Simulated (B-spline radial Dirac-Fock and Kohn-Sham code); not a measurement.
# How core holes in Fr²⁺ decay

System: francium as Fr²⁺, [Xe] 4f14 5d10 6s2 6p5.

Level of theory: a relativistic independent-particle model: LDA orbitals of the hole state, radiative multipoles to third order, Auger rates from the Coulomb interaction with a continuum orbital, Dirac-Fock energies; a radial finite-basis atomic code.

Partial widths are in eV. Coster-Kronig decay leaves a hole in the same principal shell; its rates are the weakest part of the model, often 1.5 to 2.5 times too large and more for N holes. Holes without an open Auger channel, or with an unreliable SCF state, are not listed.

```
 hole  radiative  Auger  Coster-Kronig  total  fluorescence yield  lifetime (fs)
   1s       72.4   1.89              0   74.3               0.975        0.00885
   2s       1.84   2.16           11.2   15.2               0.121         0.0432
2p1/2       3.19   3.05          0.817   7.06               0.452         0.0932
2p3/2       2.74   4.30              0   7.04               0.389         0.0935
   3s     0.0807   1.48           17.8   19.3             0.00418         0.0341
3p1/2     0.0891   1.59           12.3   14.0             0.00637         0.0470
3p3/2     0.0976   2.12           8.62   10.8                   ?              ?
3d3/2      0.123   2.88          0.190   3.19              0.0385          0.206
3d5/2      0.115   3.06              0   3.17              0.0361          0.208
   4s    0.00399  0.333           13.5   13.8            0.000289         0.0477
4p1/2    0.00537  0.357           12.9   13.3            0.000405         0.0496
4p3/2    0.00373  0.398           8.39   8.79            0.000424         0.0749
4d3/2    0.00295  0.510           5.84   6.35            0.000464          0.104
4d5/2    0.00237  0.582           5.61   6.19            0.000383          0.106
4f5/2   5.89e-05  0.116              0  0.116            0.000506           5.65
4f7/2   5.40e-05  0.115              0  0.115            0.000470           5.73
```

Q: What are the fluorescence yield and the lifetime of the 3p3/2 hole?

A: The yield is the radiative width over the total, 0.00901, and the lifetime is ħ/Γ = 0.0607 fs.

Values without a named source are computed, but for edge energies of neutral atoms, which are taken from tables.
